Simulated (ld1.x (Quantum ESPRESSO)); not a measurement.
## Configuration tests for S (Z = 16) (RRKJ)

| Quantity | Value |
| --- | --- |
| Element | S |
| Generator | ld1.x (Quantum ESPRESSO) 7.5 |
| Type | norm-conserving RRKJ (Kleinman–Bylander form) |
| Functional | revPBE |
| Relativity | non-relativistic |
| Frozen core | [Ne] |
| Valence charge | 6 |
| Reference configuration | 3s1.5 3p4.5 |
| Partial waves | 3s (bound): rc 1.25 bohr; 3p (bound): rc 1.75 bohr; 3d channel at -0.1 Ry: rc 1.45 bohr |
| Local potential | all-electron potential smoothed inside 1.30 bohr (lloc = -2) |
| Core correction | Bessel-smoothed model core inside 0.75 bohr |
| rho0 | 0.02 |

Energies are relative to the spin-unpolarised reference configuration 3s1.5 3p4.5; without spin polarisation the order of configurations can differ from experiment.

```
valence configuration  charge  ΔE all-electron (eV)  error AE − PS (meV)
              3s2 3p4       0                -5.080                 -1.0
              3s2 3p3      +1                 6.677                 +2.8
              3s2 3p2      +2                28.951                  +31
              3s1 3p5       0                 5.109                 -1.0
            3s2 3p3.5    +0.5                -0.427                 -0.7
              3s2 3p1      +3                62.974                 +118
              3s2 3p0      +4               109.722                 +311
```

Time and hardware: the calculation behind this took 0.84 s on one thread (processor not recorded).
